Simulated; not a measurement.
Task: Coulomb parameter of the 3d shell of neutral chromium in the model configuration [Ar] 3d4 4s1 4p1, as a second difference U = [E(n + 0.25) + E(n - 0.25) - 2 E(n)] / (0.25)^2 with all orbitals relaxed. "Bare": the charge of the atom changes with n. "Screened": the 4p shell takes up the change at fixed total charge, which measures U(3d,3d) + U(4p,4p) - 2 U(3d,4p). Calculated with a radial shooting solver on a logarithmic mesh with Libxc functionals: scalar-relativistic Kohn-Sham, BLYP, spin-unpolarised, spherical densities, point nucleus. Estimate both.

Result: U(bare) = 10.505 eV, U(screened by 4p) = 4.133 eV, against the Slater integral F0(3d,3d) = 19.676 eV with frozen orbitals. The step up makes a negative ion, whose loosely bound charge lowers the bare value.

Time and hardware: 5 timed runs behind this took 0.09 s of wall time each, on one thread (processor not recorded).
